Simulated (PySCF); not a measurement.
## At: excitation energy

At [Xe] 4f14 5d10 6s2 6p5 (2P) → At [Xe] 4f14 5d10 6s1 6p6 (2S), as a difference of total energies. Computed with PySCF 2.14 in aug-cc-pVTZ-PP with one added diffuse shell each of d, f type with ECP60MDF (6s5p5d3f, 67 functions), with scalar relativity through the core potential. Correlated levels: valence: 5s2 5p6 5d10 frozen. The calculations carry no spin-orbit coupling.

```tsv
method	excitation energy (eV)
UHF	14.723
MP2 (valence)	13.043
SCS-MP2 (valence)	12.826
CCSD (valence)	11.976
CCSD(T) (valence)	8.346
```

Problem. How much does correlation contribute at CCSD(T) (valence)?

Solution. 8.346 − (14.723) = -6.377 eV, measured against UHF.

The upper state lies above the first ionisation limit, where it may autoionise and the basis confines it.

The coupled-cluster amplitudes are large for the upper state (T1 above 0.03 or a double amplitude above 0.15), so a single reference is strained.
